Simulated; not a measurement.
Reaction: CH3Si (SMILES [SiH2]=[CH], doublet) → CH3Si (SMILES C=[SiH], doublet)
Each species at its own B3LYP-D3(BJ)/def2-TZVP minimum.

Wanted: isomerisation energy (enthalpy at 298 K, B3LYP-D3(BJ) rigid-rotor harmonic-oscillator terms), in kcal/mol. Open shells are spin-unrestricted; no spin-orbit coupling. CBS(X,Y): correlation extrapolated as X^-3, Hartree-Fock from the larger set. A bracket is a step between two methods taken in the basis named. The functionals are non-relativistic, so their misses hold any scalar relativity. Double hybrids freeze cores in their MP2 part. '+ core + X2C': CCSD(T) terms for core correlation (cc-pwCVTZ, 1s frozen past Ne) and scalar relativity (cc-pVTZ-DK). The UHF reference of CH3Si ([CH]=[SiH2], doublet) is spin-contaminated (<S^2> up to 0.40 over the pure value in the sets run). The UHF reference of CH3Si (C=[SiH], doublet) is spin-contaminated (<S^2> up to 0.44 over the pure value in the sets run).

CCSD(T)/CBS(cc-pV(T+d)Z,cc-pV(Q+d)Z) + [CCSDT(Q) - CCSD(T)]/cc-pV(T+d)Z + core + X2C gives -17.7 kcal/mol.

Problem. What does PBE/def2-TZVPD give here, and how do the other levels compare?

Solution. PBE gives -19.8 kcal/mol, 2.1 kcal/mol below it. Differences of the others: r2SCAN/def2-TZVPD 0.5; B3LYP/def2-TZVPD 0.7; B2PLYP/def2-TZVPD 0.0; CCSD(T)/CBS(cc-pV(T+d)Z,cc-pV(Q+d)Z) + core + X2C 0.2 kcal/mol. Nearer than PBE: r2SCAN/def2-TZVPD, B3LYP/def2-TZVPD, B2PLYP/def2-TZVPD, CCSD(T)/CBS(cc-pV(T+d)Z,cc-pV(Q+d)Z) + core + X2C.
